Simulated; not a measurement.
**Ligand exchange: C3H5Br + SiH(SiH3)Br2 → C3H8Si + SiHBr3**

Species: C3H5Br (allyl bromide) `C=CCBr`, singlet; SiH(SiH3)Br2, singlet; C3H8Si (prop-2-enylsilane) `C=CC[SiH3]`, singlet; SiHBr3 `Br[SiH](Br)Br`, singlet. The partners trade Br for SiH3: C–Br and Si–SiH3 bonds give way to C–SiH3 and Si–Br.

Shapes, held fixed at every level: PBE0-D4/def2-TZVP. Flexible molecules stand in one conformer, not always the lowest. Programs: an electronic-structure code. Electronic energies: no zero-point or thermal term.

```csv
level,kind,ΔE (kJ/mol),less CCSD(T)/def2-TZVPP
HF/def2-TZVPP,Hartree–Fock,-123.4,-3.0
r2SCAN-D4/def2-TZVPP,meta-GGA,-122.3,-1.9
wB97M-V/def2-TZVPP,range-separated hybrid,-131.2,-10.8
wB97X-V/def2-TZVPP,range-separated hybrid,-122.3,-1.9
MP2/def2-TZVPP,perturbation theory,-131.7,-11.3
CCSD/def2-TZVPP,coupled cluster or CI,-121.6,-1.2
CCSD(T)/def2-TZVPP,coupled cluster or CI,-120.4,0.0
```

The highest level, CCSD(T)/def2-TZVPP, gives ΔE = -120.4 kJ/mol; the levels span -131.7 to -120.4. The column of differences is taken from that level and isn't an error. No measured value is set beside it here. Relativity is left out for Br. Outer-core shells of Br are correlated, in sets that cover them unevenly.

Time and hardware: 19 timed runs behind this (inputs of 5 to 12 atoms) took 2.1 s to 3.1 min of wall time each (median 11 s), on 2 to 4 threads of Intel Xeon Platinum 8259CL or Intel Xeon Platinum 8488C (where recorded). Some hosts were shared with other jobs. The program was a development build.
